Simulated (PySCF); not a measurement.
## Finite-field polarisability of I²⁺ (iodine, charge +2)

[Kr] 4d10 5s2 5p3, high-spin 4S determinant. All numbers are calculated (PySCF 2.14, the spin-free X2C one-electron Hamiltonian (Gaussian nucleus), in x2c-TZVPPall with one added diffuse shell each of s, p, d, f type (9s7p5d3f, 76 functions)). Frozen: [Kr] 4d10. Energy changes in a uniform field (μhartree):

```
axis  F (au)        HF       MP2      CCSD   CCSD(T)
   x  0.0038  -101.964  -100.973  -101.054  -101.034
   x  0.0076  -407.902  -403.941  -404.265  -404.187
```

**Question.** Derive α along x at CCSD(T) from the two fields.

**Answer.** With ΔE = −αF²/2 − γF⁴/24, α = −(16 ΔE(F) − ΔE(2F))/(6F²) = 13.99 bohr³.

**Question.** And the mean polarisability at each level?

**Answer.** HF 14.12, MP2 13.98, CCSD 14.00, CCSD(T) 13.99 bohr³.
